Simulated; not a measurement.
Reactions of C3H8F3NZr (`CC(C)[NH][Zr]([F])([F])[F]`).

Program: an electronic-structure code. Geometries: PBE0-D4/def2-TZVP. ΔE: electronic, gas phase. CBS: MP2 limit from def2 TZ/QZ plus the TZ coupled-cluster correction, frozen cores. This one scheme is used for every species. def2 core potentials past Kr. For Ga, Ge, Se, Ti, Zr outer-core shells are correlated without core-valence functions, which leaves a few kJ/mol of doubt a bond. Scalar relativity is left out up to krypton. One conformer a species, not always the lowest.

```csv
reaction,CCSD/CBS(def2) (eV),CCSD(T)/CBS(def2) (eV)
`CC(C)[NH][Zr]([F])([F])[F]` + `[SH][Ge]([Cl])([Cl])[Cl]` → `[F][Zr]([F])([F])[SH]` + `CC(C)[NH][Ge]([Cl])([Cl])[Cl]`,0.06,0.05
`CC(C)[NH][Zr]([F])([F])[F]` + `CC(C)[O][Ti]([OH])([OH])[OH]` → `CC(C)[O][Ti]([OH])([OH])[O]C(C)C` + `[NH2][Zr]([F])([F])[F]`,0.02,0.02
`CC(C)[NH][Zr]([F])([F])[F]` + H₂Se → `[F][Zr]([F])([F])[SeH]` + `CC(C)N`,-0.22,-0.21
`CC(C)[NH][Zr]([F])([F])[F]` + `[OH][GaH][F]` → `CC(C)[O][GaH][F]` + `[NH2][Zr]([F])([F])[F]`,0.13,0.15
`CC(C)[NH][Zr]([F])([F])[F]` + `N=C=O` → `O=C=[N][Zr]([F])([F])[F]` + `CC(C)N`,-0.61,-0.57
```

Largest T1 diagnostic: 0.021, for `CC(C)[O][Ti]([OH])([OH])[OH]`.

Wall times of runs on species here: PBE0-D4/def2-TZVP vibrational analysis (10 runs), 4.5 s to 6.7 min each. They ran on 2 to 5 threads of various AMD EPYC and Arm Neoverse processors (where recorded), plus one NVIDIA H100 GPU for one of the runs. Some shared hosts and GPUs; development build.
